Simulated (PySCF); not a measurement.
Electrostatic solvation of a mixed set.

All values: PBE0/pcSseg-1 (PySCF, non-relativistic), each on one gas-phase PBE0-D3(BJ)/def2-SVP geometry that isn't relaxed in the solvent. The solvent is an IEF-PCM continuum (cavity from Bondi-type radii × 1.2). Only the electrostatic response of the medium enters.

Task: Order them by E(solvent) − E(gas) in dichloromethane (ε = 8.93), most negative first (kcal/mol).
A. `N#Cc1cccc2c1C=C[SiH2]2`
B. `[CH3:1][N:2]([CH3:3])[BH:4][c:5]1[cH:6][cH:7][cH:8][cH:9][cH:10]1` with N2–B4–C5–C6 138°
C. `N#CC1=CC2=CC=CC=C2[SiH2]1`
D. `N#Cc1ccc2c(c1)[SiH2]C=C2`

Result: C (-6.7), D (-6.1), A (-5.5), B (-3.2).

| SMILES | charge | ΔE (kcal/mol) | polarisation term (kcal/mol) | HOMO shift (eV) | dipole gas (D) | dipole solvent (D) | atoms |
| --- | --- | --- | --- | --- | --- | --- | --- |
| N#CC1=Cc2ccccc2[SiH2]1 | 0 | -6.7 | -8.1 | +0.10 | 5.63 | 7.28 | 18 |
| N#Cc1ccc2c(c1)[SiH2]C=C2 | 0 | -6.1 | -7.2 | +0.14 | 4.99 | 6.34 | 18 |
| N#Cc1cccc2c1C=C[SiH2]2 | 0 | -5.5 | -6.5 | +0.14 | 4.24 | 5.51 | 18 |
| CN(C)Bc1ccccc1 | 0 | -3.2 | -3.7 | -0.04 | 1.79 | 2.31 | 22 |

The polarisation term is half the interaction of the solute with the induced surface charges.

Time and hardware: 8 timed runs behind this (PBE0/pcSseg-1 NMR shielding; inputs of 18 to 22 atoms) took 41 to 97 s of wall time each (median 53 s), on one thread of Arm Neoverse N1 or Arm Neoverse V2. The hosts were shared with other jobs.
